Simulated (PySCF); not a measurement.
Compound: trans-RuH2(CO)4, C4H2O4Ru (singlet state).
Bonds: Ru1–C4, Ru1–C6, Ru1–C8, Ru1–C10, C4–O5, C6–O7, C8–O9, C10–O11. Hydrogens: H2, H3 on Ru1.

The closed-shell ground state was solved at several levels (PySCF, density fitting, gas phase). Isolated species at its PBE0-D3(BJ)/def2-SVP geometry, gas phase. Atoms past krypton carry effective core potentials; spin–orbit coupling is left out. The dipole stays under 0.02 D at every level.

```tsv
level	basis functions	total energy (Eh)	HOMO (eV)	LUMO (eV)	gap (eV)
wB97X-D/pcSseg-1 (def2-TZVP on Ru)	186	-549.3448	-9.40	0.15	9.55
PBE0/pcSseg-1 (def2-TZVP on Ru)	186	-548.9823	-7.66	-1.64	6.02
```

Question: Estimate the row for CAM-B3LYP/def2-SVPD, a basis of 222 functions; the other rows only guide the guess.

Answer: Total energy -548.9498 Eh, HOMO -8.87 eV, LUMO -0.57 eV, gap 8.30 eV.

Question: Over all these levels, which gives the widest orbital gap and which the narrowest?

Answer: wB97X-D/pcSseg-1 (def2-TZVP on Ru) (range-separated hybrid) has the widest, 9.55 eV, and PBE0/pcSseg-1 (def2-TZVP on Ru) (global hybrid, 25 % exact exchange) the narrowest, 6.02 eV. The two share the basis. From the narrowest to the widest the HOMO moves by -1.74 eV and the LUMO by +1.79 eV.

The pairwise dispersion term of wB97X-D wasn't added to the energies; at a given geometry it leaves orbitals and properties as they are.

Wall-clock times with 11 atoms in the input: wB97X-D/pcSseg-1 Ru:def2-TZVP NMR shielding, 83 s; PBE0/pcSseg-1 Ru:def2-TZVP NMR shielding, 90 s; TDDFT CAM-B3LYP/def2-SVPD, 13 min. They ran on one thread of Intel Xeon at 2.5 GHz. The times give a sense of scale, and aren't a controlled comparison. The hosts were shared, so the times are rough.
